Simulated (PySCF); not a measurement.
Labels have come off several samples. The candidates:

A. `FC1=C[C@H]1C(F)(F)F`
B. SMILES C=Cn1cnnc1F
C. 1,1-difluoroethane (SMILES FC(C)F)

Spectrum 1. 1H NMR (500 MHz, computed): δ 8.11 (d, J = 2.1 Hz, 1H), 6.85 (ddd, J = 17.2, 10.9, 1.4 Hz, 1H), 5.62 (ddd, J = 17.2, 3.2, 1.1 Hz, 1H), 5.29 (dd, J = 10.9, 3.2 Hz, 1H). 13C{1H} NMR (computed): δ 164.1 (C, d, J = 331.6 Hz), 138.4 (CH), 130.9 (CH), 106.5 (CH2).

Spectrum 2. 1H NMR (500 MHz, computed): δ 6.25 (tq, J = 62.3, 4.9 Hz, 1H), 1.54 (td, J = 18.5, 4.9 Hz, 3H). 13C{1H} NMR (computed): δ 121.2 (CH, t, J = 297.8 Hz), 23.5 (CH3, t, J = 21.6 Hz).

Spectrum 3. 1H NMR (500 MHz, computed): δ 4.99 (m, 1H), 2.70 (m, 1H). 13C{1H} NMR (computed): δ 151.1 (C), 133.7 (C), 73.9 (CH), 34.1 (CH).

All values are calculated (PySCF): coordinates at the GFN2-xTB level, B3LYP/pcJ-1 coupling constants (spin–dipole term left out of most H,H and C,H couplings), GIAO PBE0/pcSseg-1 shieldings. Non-relativistic Hamiltonian, one averaged value for each set of equivalent atoms, a single conformation, no solvent model.

Chemical shifts δ = σref − σ; 1H (31.72 ppm), 13C (186.93 ppm) against TMS, all at this level. Multiplet labels drop J under 1 Hz and among equivalent protons, and merge close values. Unscaled 3J(H,H) run several per cent high. Splittings of carbon signals by F and P are missing where no couplings were computed. Where no couplings were computed, multiplicities follow the n + 1 count of equivalent neighbours, and m marks all less simple cases (inequivalent or close neighbours, rings, F or P nearby). One-bond C–F couplings are unscaled and too large by tens of Hz. Shifts are as computed. Against solution values, carbons near 30 ppm lie about +3 ppm off and those near 130 ppm about +5 ppm. Of 1211 compounds with measured shifts, 218 miss one by over three times the rms of a fit or turn the order of signals round; such compounds aren't used in these exercises.

Match each spectrum to its structure.

## Answers

1–B, 2–C, 3–A.

- Spectrum 1 (B): 4 13C signals; δC 164.1 is an aromatic carbon bearing fluorine; δC 130.9 is an alkene CH.
- Spectrum 2 (C): 2 13C signals; δC 121.2 is an sp3 CH bonded to 2 F; δC 23.5 is a methyl carbon.
- Spectrum 3 (A): 4 13C signals; δC 151.1 is a fully substituted alkene carbon; δC 133.7 is a CF3 carbon.

Wall-clock times with 8 to 12 atoms in the input: PBE0/pcSseg-1 NMR shielding (3 runs), 4.2 to 21 s each; B3LYP/pcJ-1 indirect spin-spin coupling (2 runs), 13 to 48 s each. They ran on one thread of various AMD EPYC and Arm Neoverse processors (where recorded). The times give a sense of scale, and aren't a controlled comparison. Some hosts were shared, so the times are rough.
